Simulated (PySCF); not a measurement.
This PySCF input asks for the NMR shieldings of `C[NH][GeH2][CH2]/C=C\C`, C5H13GeN; the geometry comes from GFN2-xTB.

```python
import basis_set_exchange as bse
import numpy as np
from pyscf import gto, dft
from pyscf.prop import nmr

atoms = """
C    -3.018160   -0.110945   -0.392407
C    -2.097064   -0.581893    0.689148
C    -0.919517   -0.036787    0.964904
C    -0.310186    1.103277    0.230282
Ge    0.833724    0.454965   -1.291737
N     2.129175   -0.735426   -0.825989
C     3.099561   -0.413120    0.204401
H    -3.560140    0.780845   -0.072830
H    -3.747612   -0.878966   -0.636033
H    -2.460023    0.140823   -1.293837
H    -2.449134   -1.409890    1.289283
H    -0.319340   -0.452786    1.764941
H    -1.071385    1.776978   -0.156870
H     0.337847    1.675130    0.896627
H     1.579646    1.615587   -1.907428
H     0.059101   -0.271562   -2.355925
H     1.808085   -1.688812   -0.722162
H     3.429504    0.614831    0.056496
H     2.702887   -0.502269    1.223147
H     3.967883   -1.069303    0.115985
"""
names = dict.fromkeys(["C", "Ge", "N", "H"], "pcSseg-1")
basis = {el: gto.basis.parse(bse.get_basis(n, elements=[el], fmt="nwchem")) for el, n in names.items()}
mol = gto.M(atom=atoms, basis=basis, charge=0, verbose=0)
mf = dft.RKS(mol, xc="PBE0")
mf.grids.level = 2
mf.grids.alignment = dft.numint.BLKSIZE   # the property module wants whole blocks of grid points
mf.conv_tol = 1e-9
mf.kernel()

calc = nmr.RKS(mf)   # GIAO
C = mf.mo_coeff
Co = C[:, mf.mo_occ > 0]
resp = mf.gen_response(singlet=True, hermi=2)
def vind(x):   # induced exchange potential for any number of trial vectors
    d = np.einsum("pi,xij,qj->xpq", C, 2 * x.reshape(-1, C.shape[1], Co.shape[1]), Co, optimize=True)
    return np.einsum("xpq,pi,qj->xij", resp(d - d.transpose(0, 2, 1)), C, Co, optimize=True).ravel()
mo1, _ = nmr.rhf.solve_mo1(calc, with_cphf=vind)
sigma = calc.kernel(mo1)
for i, s in enumerate(sigma):   # ppm
    print("%2d %-2s %9.2f" % (i, mol.atom_pure_symbol(i), np.trace(s) / 3))
```

Problem. Give the expected output.

Solution. 
```
 0 C     172.13
 1 C      57.34
 2 C      52.07
 3 C     167.17
 4 Ge   1401.76
 5 N     257.00
 6 C     151.27
 7 H      29.95
 8 H      30.09
 9 H      29.90
10 H      25.97
11 H      25.72
12 H      29.94
13 H      29.64
14 H      27.09
15 H      27.31
16 H      31.89
17 H      29.20
18 H      28.75
19 H      28.61
```

These numbers come from an equivalent density-fitted implementation of the same equations, which agrees with the script to about 0.01 ppm for H and up to a few tenths of a ppm for heavy atoms, so last digits may differ.

Relativistic effects, spin–orbit coupling among them, are left out; they matter for Ge and for the light atoms bonded to it.

Size and cost of the density-fitted run: 208 basis functions, 46 s wall time on 1 thread of an Arm Neoverse V1, shared host; peak memory 0.87 GiB.
